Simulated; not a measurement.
`C[SiH](N)[GaH2]` + H₂ → `N[SiH2][GaH2]` + CH₄ at 400 K and 1 bar (hydrogenolysis of the Si–C bond).

Computed with an electronic-structure code on PBE0-D4/def2-TZVP structures; ΔE is electronic, products minus reactants. CBS: MP2 limit from def2 TZ/QZ plus the TZ coupled-cluster correction, frozen cores. This one scheme is used for every species. For Ga outer-core shells are correlated without core-valence functions, which leaves a few kJ/mol of doubt a bond. Scalar relativity is left out up to krypton. Each species was taken in one conformer, which may not be the lowest.

| species | CCSD(T)/CBS energy (Eh) | H − E (kJ/mol) | S (J/(mol·K)) |
| --- | --- | --- | --- |
| `C[SiH](N)[GaH2]` | -2310.60928 | 261.8 | 416.5 |
| H₂ | -1.17544 | 38.0 | 139.0 |
| `N[SiH2][GaH2]` | -2271.33200 | 178.4 | 370.7 |
| CH₄ | -40.46206 | 131.3 | 197.2 |

H − E and S are ideal-gas, rigid-rotor, harmonic terms from PBE0-D4/def2-TZVP, for one conformer and one mirror image of each species. For small species the MP2-based limit differs from directly extrapolated CCSD(T) by up to some mEh (0.8 for H₂); such offsets cancel only in part. 1 Eh = 2625.50 kJ/mol, R = 8.31446 J/(mol·K).

Task: By hand: ΔE, ΔH, ΔS and ΔG.

Result: ΔE = (-2271.33200) + (-40.46206) − (-2310.60928) − (-1.17544) = -0.00934 Eh = -24.5 kJ/mol. Δ(H − E) = 178.4 + 131.3 − 261.8 − 38.0 = 9.9, so ΔH = -14.6 kJ/mol. ΔS = 370.7 + 197.2 − 416.5 − 139.0 = 12.4 J/(mol·K). ΔG = -14.6 − 400 × (12.4)/1000 = -19.6 kJ/mol.

Task: By hand: the equilibrium constant, and the temperature at which ΔG would vanish if ΔH and ΔS stayed fixed.

Result: log₁₀ K = −ΔG/(RT ln 10) = 2.6. ΔH and −TΔS have one sign here, so there is no such temperature.

TΔS isn't small against ΔH here. A doubt of 5 kJ/mol in ΔE shifts log₁₀ K by 0.7 here. Other conformers and mirror images would add mixing entropy, several J/(mol·K) or more a flexible species. These are equilibria of isolated gas molecules and say nothing of rates. Largest T1 diagnostic: 0.012 (customary marks: 0.02 for closed shells, 0.045 for open ones).

ΔS is within the doubt of such terms, so its sign, and with it that verdict, could turn.

Wall-clock times of runs on species here (2 to 12 atoms): PBE0-D4/def2-TZVP relaxation (4 runs), 0.15 to 64 s each; PBE0-D4/def2-TZVP vibrational analysis (4 runs), 0.15 s to 2.8 min each. They ran on 2 to 4 threads of Arm Neoverse V1 or Arm Neoverse V2 (where recorded). Some hosts were shared, so the times are rough. The program was a development build.
